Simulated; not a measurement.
Results of a calculation; reference values are marked as such.
Ra III, configuration [Rn]. Level of theory: scalar-relativistic Kohn-Sham, SCAN, spin-polarised, spherical densities, finite nucleus; meta-GGA in the generalised Kohn-Sham scheme; Fermi nuclear charge, rms radius 5.7211 fm (a radial shooting solver on a logarithmic mesh with Libxc functionals). Some entries of the table are withheld. Estimate them.

| orbital | occ. | eigenvalue (eV) | <r> (bohr) |
|---|---|---|---|
| 1s | 2 | -104249.7 | 0.01456 |
| 2s | 2 | -19203.71 | 0.06118 |
| 2p | 6 | -16185.54 | 0.05639 |
| 3s | 2 | -4788.121 | 0.1577 |
| 3p | 6 | -3936.186 | 0.1610 |
| 3d | 10 | (1) | 0.1464 |
| 4s | 2 | -1191.842 | 0.3437 |
| 4p | 6 | -911.9243 | 0.3683 |
| 4d | 10 | -611.2004 | 0.3841 |
| 4f | 14 | -287.4250 | 0.3878 |
| 5s | 2 | (2) | 0.7330 |
| 5p | 6 | (3) | 0.8255 |
| 5d | 10 | -82.6597 | 0.9954 |
| 6s | 2 | (4) | 1.682 |
| 6p | 6 | -29.1447 | 2.053 |

Answer. 
(1) 3d eigenvalue (eV): -3142.454
(2) 5s eigenvalue (eV): -258.3073
(3) 5p eigenvalue (eV): -174.9390
(4) 6s eigenvalue (eV): -47.9841

Timing: the calculation behind this took 0.4 s on one thread of Arm Neoverse N1. The host was shared, so the time is rough.
